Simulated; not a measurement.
C3H8SSi can be A, `C[SiH2]C(C)=S`, or B, `C=C(C)S[SiH3]`.

Isolated molecules relaxed with PBE0-D4/def2-TZVP; ΔE leaves out vibrations. CCSD(T)/CBS adds triple-zeta CCSD(T) − MP2 to the extrapolated MP2 energy (def2 sets, frozen cores). Functionals use def2-TZVPP. B3LYP here is the variant with VWN-RPA as its local correlation; programs differ in this. One conformer a species, not always the lowest.

A:

```xyz
13

C    -0.721    0.700    2.016
Si    0.486    0.218    0.689
C    -0.367   -0.304   -0.922
C     0.504   -0.707   -2.064
S    -1.984   -0.300   -1.015
H    -1.338    1.538    1.688
H    -1.386   -0.132    2.252
H    -0.188    0.992    2.924
H     1.404    1.343    0.346
H     1.341   -0.929    1.114
H     1.183    0.114   -2.323
H    -0.079   -0.989   -2.941
H     1.145   -1.545   -1.766
```

B:

```xyz
13

C     1.114   -1.096   -0.768
C     0.658    0.117   -0.480
C     0.037    1.043   -1.471
S     0.803    0.770    1.184
Si   -0.913   -0.212    1.976
H     1.039   -1.485   -1.778
H     1.571   -1.727   -0.016
H     0.003    0.588   -2.463
H    -0.980    1.308   -1.168
H     0.602    1.977   -1.530
H    -0.707   -1.681    2.060
H    -1.130    0.345    3.335
H    -2.098    0.055    1.119
```

Question: Which isomer does CCSD(T)/CBS put lower? Give the gap. (Best estimate.)

Answer: the program gave: B, by 15.3 kJ/mol.

Question: Give E(B) − E(A) in kJ/mol with CCSD(T)/def2-TZVPP, r2SCAN-D4, B3LYP, PBE-D4, MP2/def2-TZVPP, ωB97M-V, PBE0-D4. (An estimate is asked.)

Answer: Computed: CCSD(T)/def2-TZVPP -13.7, r2SCAN-D4 -14.1, B3LYP -13.1, PBE-D4 -13.6, MP2/def2-TZVPP -15.7, ωB97M-V -15.1, PBE0-D4 -17.7. None reverses the order clearly.

Largest T1 diagnostic: 0.014.

In def2-TZVPP, CCSD(T) changes the Hartree–Fock value by +11.9 kJ/mol (the triples alone add +2.2 kJ/mol) and MP2 changes it by +9.9 kJ/mol. From PBE to PBE0 (25 % exact exchange), in def2-TZVPP and without D4, E(B) − E(A) moves by −4.3 kJ/mol.

Wall times of runs on species here (13 atoms): PBE-D4/def2-TZVPP single point (2 runs), 2.7 to 3.4 s each; PBE0-D4/def2-TZVPP single point (2 runs), 3.2 to 4.5 s each; B97M-V/def2-TZVPP single point, 6 s; wB97M-V/def2-TZVPP single point (2 runs), 12 to 17 s each; PBE0-D4/def2-TZVP vibrational analysis, 3.2 min; CCSD(T)/def2-TZVPP single point (2 runs), 3 to 4.2 min each. They ran on 4 threads of Arm Neoverse V1 or Arm Neoverse V2 (where recorded). Some hosts were shared, and the program was a development build.
